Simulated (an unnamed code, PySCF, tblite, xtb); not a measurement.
Energy landscape of H2N (cation, charge +1), singlet (an excited state: the ground state is a triplet): symmetric bend, bond length relaxed. Scanned: H-N-H angle. Other coordinates (N-H bond length) were minimised at B3LYP/def2-TZVP.

Levels: RKS-B3LYP/6-31G* = restricted B3LYP/6-31G*, spherical d (PySCF); GFN2-xTB, 300 K electronic temperature (tblite); GFN1-xTB (xtb); FCI/aug-cc-pVDZ = unnamed code with full CI/aug-cc-pVDZ, frozen core.

Energies relative to the lowest point of each profile, in kcal/mol; the last columns give the difference from FCI:

```csv
a / °,RKS-B3LYP/6-31G*,GFN2-xTB,GFN1-xTB,FCI/aug-cc-pVDZ,RKS-B3LYP/6-31G* − FCI/aug-cc-pVDZ,GFN2-xTB − FCI/aug-cc-pVDZ,GFN1-xTB − FCI/aug-cc-pVDZ
173.20,25.2,0.0,13.1,16.6,8.5,-16.6,-3.5
162.24,28.4,0.2,12.2,15.9,12.6,-15.7,-3.7
154.17,32.7,0.6,10.3,14.4,18.4,-13.8,-4.1
149.89,35.7,0.8,8.9,13.1,22.5,-12.3,-4.2
140.29,43.9,1.7,5.8,9.5,34.4,-7.9,-3.8
131.04,54.1,2.9,2.9,5.7,48.5,-2.7,-2.7
123.26,64.6,4.5,1.1,2.8,61.8,1.7,-1.7
117.62,73.2,6.0,0.3,1.2,72.0,4.8,-0.9
108.60,—,9.3,0.0,0.0,—,9.3,0.0
99.30,0.0,13.8,1.4,0.8,-0.8,13.0,0.6
90.18,3.8,19.7,4.8,4.1,-0.4,15.6,0.7
83.13,8.7,25.1,9.0,8.5,0.2,16.6,0.5
75.89,15.8,—,14.8,14.8,1.0,—,0.1
66.86,27.4,—,24.6,25.2,2.2,—,-0.7
60,38.3,—,33.9,35.2,3.1,—,-1.3
```

From 173.20 to 117.62 the RKS-B3LYP/6-31G* SCF converged on a higher closed-shell solution: its energy climbs on bending, then drops abruptly at 108.60. The large differences there (up to 72.0 kcal/mol) come mostly from that wrong state and do not measure the functional's error. Near linearity, though, the two closed-shell solutions become degenerate, and most of the 8.5 kcal/mol at 173.20 would remain on the lower one: there the singlet has two-configuration character (FCI natural occupations 1.03 and 0.95), which one restricted determinant cannot describe. From 99.30 to 60, on the lower solution, the tabulated difference from FCI/aug-cc-pVDZ is at most 3.1 kcal/mol, but the two columns have different zeros (99.30 and 108.60): the -0.8 at 99.30 is only that offset, and with both zeroed at 99.30 every difference would be 0.8 kcal/mol higher.

GFN2-xTB is furthest from FCI/aug-cc-pVDZ at 173.20 (-16.6 kcal/mol, below); its mean absolute difference over the points is 10.8 kcal/mol.

GFN1-xTB is furthest from FCI/aug-cc-pVDZ at 149.89 (-4.2 kcal/mol, below); its mean absolute difference over the points is 1.9 kcal/mol.

The RKS-B3LYP/6-31G* point at 108.60, just past the drop, is left out; it lies slightly below the one at 99.30, which serves as that column's zero. Other dashes: no converged value, or the column stops at the first point that the program doubted or that broke a chosen test of continuity, which isn't proof of a fault.

The scan ran from 180.0 to 60.0; beyond the range shown the relaxed coordinates jump or full CI changes its symmetry label.
